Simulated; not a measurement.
Species: the protactinium ion Pa45+. Configuration: [Kr] 4d10 (the NIST ground configuration). Method: scalar-relativistic Kohn-Sham, PBE, spin-polarised, spherical densities, point nucleus; computed with a radial shooting solver on a logarithmic mesh with Libxc functionals.

Normalised radial functions P(r) = r R(r), r in bohr:

```
   r/bohr * 4s, o 4p, + 4d (the largest magnitude, 2.16, reaches the edge; | marks zero, & curves that meet)
 0.001133                             &   *
 0.001277                             &   *
  0.00144                             &    *
 0.001624                             &    *
 0.001831                             &    *
 0.002064                             &     *
 0.002327                             +o    *
 0.002624                             +o     *
 0.002958                             +o     *
 0.003336                             +o     *
 0.003731                             +o     *
 0.004207                             +o      *
 0.004743                             + o     *
 0.005348                             + o     *
 0.006029                             + o     *
 0.006798                             +  o   *
 0.007665                             +  o   *
 0.008642                             +   o *
 0.009744                             +    o*
  0.01099                             +    &
  0.01239                             |+ *  o
  0.01397                             |+*    o
  0.01575                             *+      o
  0.01775                           * |+       o
  0.02002                         *   | +       o
  0.02257                       *     | +        o
  0.02545                     *       |  +       o
  0.02869                   *         |   +      o
  0.03235                  *          |    +     o
  0.03648                 *           |     +    o
  0.04113                  *          |      + o
  0.04637                   *         |      o +
  0.05228                      *      |    o     +
  0.05895                         *   |o          +
  0.06646                          o  |*            +
  0.07494                      o      |     *        +
  0.08449                  o          |         *     +
  0.09526               o             |             * +
   0.1074             o               |             +  *
   0.1211             o               |           +   *
   0.1365                o            |       +    *
    0.154                    o        |  +    *
   0.1722                          &  |*
   0.1942                    +*       |    o
   0.2189             &               |            o
   0.2468      * +                    |                   o
   0.2783  *  +                       |                        o
   0.3138  * +                        |                         o
   0.3538     &                       |                        o
   0.3989        +*                   |                    o
   0.4497             + *             |               o
   0.5071                 +  *        |          o
   0.5717                     +  *    |      o
   0.6446                         +*  |   o
   0.7268                           +*| o
   0.8195                            +*o
   0.9239                             &
    1.042                             &
```

4s: eigenvalue -3156.2 eV, 3 radial nodes at r = 0.0157, 0.0652, 0.174 bohr, <r> = 0.307 bohr, 90 % of the charge inside 0.435 bohr. 4p: eigenvalue -2807.5 eV, 2 radial nodes at r = 0.0612, 0.179 bohr, <r> = 0.323 bohr, 90 % of the charge inside 0.462 bohr. 4d: eigenvalue -2473.6 eV, 1 radial node at r = 0.163 bohr, <r> = 0.324 bohr, 90 % of the charge inside 0.472 bohr.

The run behind this needed 0.23 s of wall time on one thread (processor not recorded).
